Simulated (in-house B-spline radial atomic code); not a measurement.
Orbital energies and mean radii along the 70-electron series, configuration 1s2 2s2 2p6 3s2 3p6 3d10 4s2 4p6 4d10 4f14 5s2 5p6 5d3/2(2). The effective charge is n√(-2ε), a non-relativistic measure. Computed with an all-electron radial atomic-structure program (B-spline basis): Dirac-Hartree-Fock, jj configuration that fills j = l - 1/2 first, finite nuclei.

For ions that NIST doesn't list, the configuration is carried over from the isoelectronic series.

| ion | Z | energy of 4d5/2 (Eh) | mean radius of 4d5/2 (bohr) | energy of 5p3/2 (Eh) | mean radius of 5p3/2 (bohr) | energy of 5s1/2 (Eh) | mean radius of 5s1/2 (bohr) | energy of 4f7/2 (Eh) | mean radius of 4f7/2 (bohr) | effective charge of 4d5/2 |
| --- | --- | --- | --- | --- | --- | --- | --- | --- | --- | --- |
| Fl44+ | 114 | -117.3 | 0.25888 | -69.346 | 0.48168 | -84.977 | 0.41696 | -96.872 | 0.24159 | 61.266 |
| Mc45+ | 115 | ? | ? | ? | ? | ? | ? | ? | ? | ? |
| Lv46+ | 116 | ? | ? | ? | ? | ? | ? | ? | ? | ? |
| Ts47+ | 117 | -129.39 | 0.24934 | -77.184 | 0.46089 | -95.286 | 0.39555 | -107.9 | 0.23203 | 64.347 |
| Og48+ | 118 | -133.55 | 0.24631 | -79.887 | 0.45435 | -98.896 | 0.38872 | -111.69 | 0.22902 | 65.372 |

(1) Fill in the row of Mc45+.

(2) Fill in the row of Lv46+.

(3) How does the screening of 4d5/2 change?

## Answers

(1) energy of 4d5/2 (Eh): -121.26; mean radius of 4d5/2 (bohr): 0.25562; energy of 5p3/2 (Eh): -71.913; mean radius of 5p3/2 (bohr): 0.47455; energy of 5s1/2 (Eh): -88.33; mean radius of 5s1/2 (bohr): 0.40966; energy of 4f7/2 (Eh): -100.49; mean radius of 4f7/2 (bohr): 0.23831; effective charge of 4d5/2: 62.293.

(2) energy of 4d5/2 (Eh): -125.3; mean radius of 4d5/2 (bohr): 0.25244; energy of 5p3/2 (Eh): -74.526; mean radius of 5p3/2 (bohr): 0.46763; energy of 5s1/2 (Eh): -91.765; mean radius of 5s1/2 (bohr): 0.40253; energy of 4f7/2 (Eh): -104.16; mean radius of 4f7/2 (bohr): 0.23513; effective charge of 4d5/2: 63.32.

(3) Z less the effective charge goes from 52.73 at Z = 114 to 52.63 at Z = 118.

Run times: 5 timed runs behind this took 0.74 to 1.1 s of wall time each (median 1.1 s), on one thread (processor not recorded).
